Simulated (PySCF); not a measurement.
**Telling isomers of C6H4F3O2P apart by NMR**

- shielding tensors at PBE0/pcSseg-1 (GIAO)
- geometry from GFN2-xTB
- run in PySCF 2.14.0 with density-fitted response routines
- single conformer, non-relativistic Hamiltonian, no solvent model, one averaged value for each set of equivalent atoms

Shifts are taken against calculated references (same method and geometry level): $^{1}$H (31.72 ppm), $^{13}$C (186.93 ppm) against TMS. Splittings of carbon signals by F and P are missing where no couplings were computed. Where no couplings were computed, multiplicities follow the n + 1 count of equivalent neighbours, and m marks all less simple cases (inequivalent or close neighbours, rings, F or P nearby). Shifts are as computed. Against solution values, carbons near 30 ppm lie about +3 ppm off and those near 130 ppm about +5 ppm (rms about the fit 2.1 ppm; single classes can miss by 10 ppm). Of 1328 compounds with measured shifts, 309 miss one by over three times the rms of a fit or turn the order of signals round; such compounds aren't used in these exercises. Signals without a measured value on file couldn't be tested in this way; 1H shifts scatter by 0.2 ppm about their fit, and single ones miss by 0.5 ppm.

(1) Tabulate the signals of `Cc1oc(C(F)(F)F)pc1C=O`, `O=[P@@H](C(F)=C(F)F)c1ccco1` and their relative energies.

(2) What is the quickest way to tell Cc1oc(C(F)(F)F)pc1C=O from O=[P@@H](C(F)=C(F)F)c1ccco1?

Answers

(1) 
```json
{"SMILES": "Cc1oc(C(F)(F)F)pc1C=O", "carbon types": "4×C 1×CH 1×CH3", "δC": "190.8, 188.3, 177.8, 144.0, 129.6, 21.3", "δH": "10.48 (m, 1H), 3.08 (s, 3H)", "E rel. (kcal/mol)": "0.0"}
{"SMILES": "O=[P@@H](C(F)=C(F)F)c1ccco1", "carbon types": "3×C 3×CH", "δC": "170.8, 154.1, 148.0, 138.9, 133.9, 118.5", "δH": "8.16 (m, 1H), 7.82 (m, 1H), 7.81 (m, 1H), 6.88 (m, 1H)", "E rel. (kcal/mol)": "38.3"}
```

Energies are electronic energies at PBE0/pcSseg-1 on these geometries, without zero-point or thermal terms, each for the one conformer computed, which needn't be the lowest.

(2) Both give the same number of carbon signals, but DEPT or the intensities differ. The first has a methyl carbon on an aromatic ring (CH3) at 21.3 ppm, the second an aromatic CH at 118.5 ppm. Their most deshielded carbons lie at 190.8 and 170.8 ppm. In the proton spectra the most deshielded non-exchanging signals are 10.48 (m, 1H) and 8.16 (m, 1H).

Timing: of two timed runs behind this (PBE0/pcSseg-1 NMR shielding; inputs of 16 atoms), the shorter took 93 s of wall time and the longer 2.6 min, on one thread of Intel Xeon at 2.5 GHz (where recorded). Some hosts were shared with other jobs, which can slow a run.
